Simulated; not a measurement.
Values are calculated unless marked as measured or tabulated.
Ionisation of Hs, [Rn] 5f14 6d6 7s2, to Hs+, [Rn] 5f14 6d5 7s2, under several functionals. Dirac Kohn-Sham, spin-unpolarised, spherical densities, finite nucleus; open shells are shared between the two j in proportion to 2j + 1; a radial shooting solver on a logarithmic mesh with Libxc functionals. Known Delta-SCF values: AM05 9.610 eV; BP86 9.733 eV. What does LDA (Slater exchange, Perdew-Zunger correlation) give, and what is its highest occupied eigenvalue?

Answer. 9.847 eV by Delta-SCF; the 6d5/2 eigenvalue is -4.712 eV. NIST: 7.6 eV (semi-empirical).

Beside tabulated values, note that spin-unpolarised runs miss the spin-polarisation part of the exchange energy of open shells.

Run times: 16 timed runs behind this needed 0.18 to 0.2 s of wall time each (median 0.2 s), on one thread (processor not recorded).
